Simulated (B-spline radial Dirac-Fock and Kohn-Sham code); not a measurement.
# The Lr-like isoelectronic sequence (103 electrons), Z = 103 to 108

Calculated with a radial B-spline solver, using Dirac-Fock energy differences between relaxed states, corrected for Breit and QED terms. Binding energies in eV, tabulated ground configurations. No correlation.

```csv
ion,configuration,3p1/2,4f5/2,4f7/2,5f5/2,outermost level,NIST ionisation energy
Lr,[Rn] 5f14 7s2 7p1,7489.0,687.6,666.1,19.71,3.74 (7p),4.96 ± 0.05
Rf⁺,[Rn] 5f14 6d1 7s2,7745.6,729.7,707.0,32.61,12.84 (6d),14.35 ± 0.04
Db²⁺,[Rn] 5f14 6d2 7s1,8012.3,775.6,751.7,48.76,22.46 (6d),–
Sg³⁺,[Rn] 5f14 6d3,8287.7,823.6,798.3,66.38,33.22 (6d),35.5 ± 0.5
Bh⁴⁺,[Rn] 5f14 6d3,?,?,?,?,?,?
Hs⁵⁺,[Rn] 5f14 6d3,8871.3,931.1,903.0,111.2,61.71 (6d),64 ± 0.5
```

Task: Fill in the row of Bh⁴⁺.

Result: 3p1/2 8574.7, 4f5/2 876.2, 4f7/2 849.5, 5f5/2 87.98, outermost 46.84 (6d), NIST 49 ± 0.5 eV.

NIST's values are for the lowest levels; a dash marks a value that is missing or belongs to another shell. Their kind here: measured, semi-empirical, theoretical. Where a p, d or f shell is open in either ion the computed value averages over both j values and all terms, while the table refers to the lowest levels; that difference holds spin-orbit splitting (largest in heavy or highly charged ions), term energies where several electrons share open shells, and correlation, and it can reach 10 % or more.
